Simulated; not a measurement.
Correlation energies from several functionals, in hartree. Species: Zr4+ [Kr]; Mo [Kr] 4d5 5s1; Ra [Rn] 7s2. Calculated with a radial shooting solver on a logarithmic mesh with Libxc functionals: non-relativistic Kohn-Sham, exchange-only LDA, spin-polarised, spherical densities, point nucleus. Every spin shell is full or empty, so the densities are truly spherical. Functionals are evaluated on that one density, not self-consistently.

functional,Zr4+,Mo,Ra
PW92,-3.4728,-3.8107,-9.1798
PZ,-3.4712,-3.8036,-9.1910
Wigner,-1.9382,-2.0703,-4.7322
PBEsol,-2.1158,-2.3647,-6.0682
LYP,-1.8257,-1.9968,-4.7547
P86,-2.1120,-2.3579,-6.1050
PW91,-2.0164,-2.2504,-5.8158
AM05,-3.2164,-3.5382,-8.6592
revTPSS,-1.8804,-2.1002,-5.4697
SCAN,-1.8428,-2.0843,-5.4675
r2SCAN,-1.8594,-2.1020,-5.4880
B95,-2.2725,-2.5000,-6.7552

Time and hardware: 3 timed runs behind this took 0.25 to 0.42 s of wall time each, on one thread (processor not recorded).
